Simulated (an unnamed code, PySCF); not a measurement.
C$_{2}$H$_{8}$ClNSi$_{2}$ (SMILES N[SiH2]/C=C/[SiH2]Cl), singlet, at a GFN2-xTB geometry. Base run: CASSCF(4,4)/STO-3G (PySCF).

Here is a job for PySCF.
```python
from pyscf import gto, scf, mcscf
import numpy

mol = gto.M(
    atom='''
Si    1.931931   -0.367936   -0.324344
Cl    2.952341    1.342813    0.044879
C     0.207792   -0.189982    0.402948
C    -0.920187   -0.603398   -0.171082
Si   -2.637589   -0.444615    0.587759
N    -3.711245   -0.397386   -0.759964
H     1.881959   -0.552216   -1.773143
H     2.670776   -1.459456    0.311345
H     0.133639    0.292142    1.372927
H    -0.852905   -1.085560   -1.139548
H    -3.014829   -1.644607    1.339199
H    -2.659334    0.728371    1.477979
H    -4.703166   -0.420781   -0.589264
H    -3.513639    0.231993   -1.521708
''',
    basis='sto-3g',
    charge=0,
    spin=0,
    verbose=3,
)

mf = scf.RHF(mol)
mf.kernel()
mc = mcscf.CASSCF(mf, 4, 4)
mc.fix_spin_(ss=0.0)
mc.kernel()
occ = numpy.linalg.eigvalsh(mc.fcisolver.make_rdm1(mc.ci, mc.ncas, mc.nelecas))[::-1]
ss = mc.fcisolver.spin_square(mc.ci, mc.ncas, mc.nelecas)[0]
print('natural occupations', occ.round(4), ' <S^2>', round(ss, 4))
```

Programs used: unnamed code, PySCF; a row that names a program was run with it.

Each row names what was changed in the base input (with any setting that the change needs).

```tsv
change	ΔE vs base (mEh)	natural occupations	<S^2> of the state
base	0.000	1.98 1.89 0.10 0.02	0.00
code = unnamed; correction = SC-NEVPT2, all electrons	-188.7	-	-
code = unnamed	0.026	-	-
orbitals = fixed (CASCI)	[?]	2.00 1.92 0.08 0.00	0.00
solver = newton	0.000	1.98 1.89 0.10 0.02	0.00
fix_spin_ = off	0.000	1.98 1.89 0.10 0.02	0.00
active space = 6 electrons, 4 orbitals	[?]	[?]	0.00
active space = 4 electrons, 6 orbitals	[?]	[?]	0.00
state_average = 2 states	19.199	-	-
conv_tol = 1e-5	0.000	1.98 1.89 0.10 0.02	0.00
orbitals = fixed (CASCI); correction = SC-NEVPT2	-190.4	2.00 1.92 0.08 0.00	0.00
```

Q: Some entries are withheld; supply them.

A: 
- orbitals = fixed (CASCI), ΔE vs base (mEh): 41.095
- active space = 6 electrons, 4 orbitals, ΔE vs base (mEh): 24.049
- active space = 6 electrons, 4 orbitals, natural occupations: 2.00 2.00 1.88 0.12
- active space = 4 electrons, 6 orbitals, ΔE vs base (mEh): -1.382
- active space = 4 electrons, 6 orbitals, natural occupations: 1.98 1.89 0.10 0.02 0.00 0.00

Active orbitals are taken around the Fermi level unless the row says otherwise; CASSCF can end in different local minima, and two programs can end on different orbitals. State-averaged rows give the lowest state.
